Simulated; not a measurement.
Computed with an electronic-structure code on PBE0-D4/def2-TZVP structures; ΔE is electronic, products minus reactants. CCSD(T)/CBS adds triple-zeta CCSD(T) − MP2 to the extrapolated MP2 energy (def2 sets, frozen cores). DFT in def2-TZVPP. Elements past krypton have def2 core potentials. For Te outer-core shells are correlated without core-valence functions, which leaves a few kJ/mol of doubt a bond. One conformer a species, not always the lowest.

`CC[SiH2][TeH]` + `OC(O)F` → `OC(F)[TeH]` + `CC[SiH2]O`  (formal exchange of groups at a Te–Si bond)

`CC[SiH2][TeH]`:

Cartesian coordinates in Å:
```
C -0.768 0.758 -1.192
C -0.340 0.790 0.270
Si 1.100 -0.339 0.677
Te 0.620 -2.743 0.180
H -1.075 -0.247 -1.490
H -1.607 1.433 -1.376
H 0.049 1.060 -1.853
H -0.039 1.803 0.565
H -1.176 0.519 0.924
H 2.274 -0.034 -0.185
H 1.490 -0.193 2.104
H -0.528 -2.810 1.375
```

`OC(O)F`:

```xyz
7

O    -0.354   -0.942   -0.648
C    -0.042    0.331   -0.213
O     0.555    0.348    1.018
F    -1.234    0.982   -0.177
H     0.466   -1.442   -0.709
H     0.622    0.870   -0.896
H    -0.012   -0.147    1.624
```

`OC(F)[TeH]`:

Cartesian coordinates in Å:
```
O 1.037 -0.190 1.135
C 0.499 0.046 -0.090
F 0.246 1.377 -0.280
Te -1.382 -1.055 -0.352
H 0.380 0.013 1.812
H 1.220 -0.274 -0.842
H -1.999 0.083 -1.384
```

`CC[SiH2]O`:

```xyz
12

C     0.871   -1.229    0.006
C     0.305   -0.094    0.856
Si   -0.594    1.207   -0.138
O    -1.878    0.585   -0.972
H     1.569   -0.855   -0.749
H     0.076   -1.767   -0.518
H     1.410   -1.962    0.613
H    -0.383   -0.489    1.612
H     1.108    0.409    1.408
H     0.371    1.834   -1.090
H    -1.164    2.247    0.755
H    -1.692    0.114   -1.785
```

| level | ΔE (kcal/mol) |
| --- | --- |
| PBE0 | 1.3 |
| HF/def2-TZVPP | 1.4 |

What does CCSD(T)/CBS give? (An estimate is asked.)

Computed: -1.5 kcal/mol. The listed levels differ from it by 2.8, 2.9 kcal/mol.

Largest T1 diagnostic among the species: 0.012.

From PBE to PBE0 (25 % exact exchange), in def2-TZVPP and without D4, ΔE moves by +2.1 kcal/mol. In def2-TZVPP, CCSD(T) changes the Hartree–Fock value by −2.3 kcal/mol (the triples alone add −0.3 kcal/mol) and MP2 changes it by −2.5 kcal/mol.

CCSD(T)/CBS has its own doubt, a few kJ/mol and more with outer-core shells, so smaller differences from it don't rank the levels.

Wall-clock times of runs on species here (7 to 12 atoms): PBE0-D4/def2-TZVPP single point (4 runs), 1.3 to 2.1 s each; PBE0-D4/def2-TZVP relaxation (4 runs), 13 to 24 s each; CCSD(T)/def2-TZVPP single point (4 runs), 39 s to 1.7 min each; PBE0-D4/def2-TZVP vibrational analysis (3 runs), 60 to 65 s each. They ran on 2 to 4 threads of various AMD EPYC, Arm Neoverse and Intel Xeon processors. The hosts were shared, and the program was a development build.
